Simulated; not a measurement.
The same ligand exchange along the group Al, Ga, In.

Calculated with an electronic-structure code (gas phase, PBE0-D4/def2-TZVP geometries, no zero-point term in ΔE). CCSD(T)/CBS adds triple-zeta CCSD(T) − MP2 to the extrapolated MP2 energy (def2 sets, frozen cores). This one scheme is used for every species. Functionals use def2-TZVPP. def2 core potentials past Kr. For Ga, In outer-core shells are correlated without core-valence functions, which leaves a few kJ/mol of doubt a bond. Scalar relativity is left out up to krypton. One conformer a species, not always the lowest.

```json
{"reaction": "`[F][AlH][SH]` + `CC(C)N` → `CC(C)[NH][AlH][F]` + H₂S", "CCSD(T)/CBS(def2) (kJ/mol)": "20"}
{"reaction": "`[F][GaH][SH]` + `CC(C)N` → `CC(C)[NH][GaH][F]` + H₂S", "CCSD(T)/CBS(def2) (kJ/mol)": "42"}
{"reaction": "`[F][InH][SH]` + `CC(C)N` → `CC(C)[NH][InH][F]` + H₂S", "CCSD(T)/CBS(def2) (kJ/mol)": "?"}
```

Q: Fill in the missing values. (Estimate.)

A: the program gave: `[F][InH][SH]` + `CC(C)N` → `CC(C)[NH][InH][F]` + H₂S: +70.3 kJ/mol.

Largest T1 diagnostic: 0.016, for `[F][InH][SH]`.

Wall-clock times of runs on species here: PBE0-D4/def2-TZVP vibrational analysis (5 runs), 2.9 s to 1.7 min each. They ran on 2 to 4 threads of AMD EPYC 7R13 or Arm Neoverse V2 (where recorded). Some shared hosts; development build.
